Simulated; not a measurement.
Reactions of `N#CCCCCC#N`.

Program: an electronic-structure code. Geometries: PBE0-D4/def2-TZVP. ΔE: electronic, gas phase. CCSD(T)/CBS is the MP2 limit (def2-TZVPP, def2-QZVPP) plus CCSD(T) − MP2 in def2-TZVPP, frozen cores. This one scheme is used for every species, atoms too. For atomizations the MP2-based limit and the directly extrapolated one differ by several kJ/mol either way, and by 10 to 25 for some Ge, Se and Sn compounds, so smaller differences from it don't rank the levels. DFT in def2-TZVPP. Open shells (•) are unrestricted, without spin–orbit coupling. Spin–orbit coupling would lower the free atoms: a little for C. One conformer a species, not always the lowest.

| reaction | PBE0-D4 (eV) | CCSD/CBS(def2) (eV) | CCSD(T)/CBS(def2) (eV) |
| --- | --- | --- | --- |
| `N#CCCCCC#N` + H₂ → `CCCC#N` + acetonitrile | -0.66 | -0.66 | -0.61 |
| `N#CCCCCC#N` + H₂O → `N#CCCO` + `CCC#N` | 0.49 | 0.56 | 0.58 |
| `N#CCCCCC#N` + H–F → `N#CCF` + `CCCC#N` | 0.76 | 0.83 | 0.86 |
| `N#CCCCCC#N` + propane → `CCCCCCCC#N` + `C#N` | 0.46 | 0.36 | 0.35 |
| `N#CCCCCC#N` + `COC=O` → `COC(=O)CC#N` + `CCCC#N` | -0.09 | -0.05 | -0.05 |
| `N#CCCCCC#N` + H₂ → `CCC#N` + `CCC#N` | -0.63 | -0.64 | -0.58 |
| `N#CCCCCC#N` + `CCCC` → `CCCCCCCC#N` + acetonitrile | 0.00 | 0.00 | 0.00 |
| `N#CCCCCC#N` + `CCCCC` → `CCCCCCCCCC#N` + `C#N` | 0.63 | 0.56 | 0.52 |
| `N#CCCCCC#N` → 6 C• + 8 H• + 2 N• | 74.28 | 72.04 | 73.39 |
| `N#CCCCCC#N` + `CC(F)(F)F` → `N#CCC(F)(F)F` + `CCCCC#N` | 0.32 | 0.33 | 0.33 |

Largest T1 diagnostic: 0.015, for `COC=O`.

Wall-clock times of runs on species here (2 to 16 atoms): CCSD(T)/def2-QZVPP single point (5 runs), 0.15 to 35 s each on 2 to 4 threads; PBE0-D4/def2-TZVP vibrational analysis (17 runs), 0.15 s to 3.1 min each on 2 to 4 threads, plus one NVIDIA H100 GPU for 4 of the runs. They ran on various AMD EPYC, Arm Neoverse and Intel Xeon processors (where recorded). Some hosts and some GPUs were shared, so the times are rough. The program was a development build.
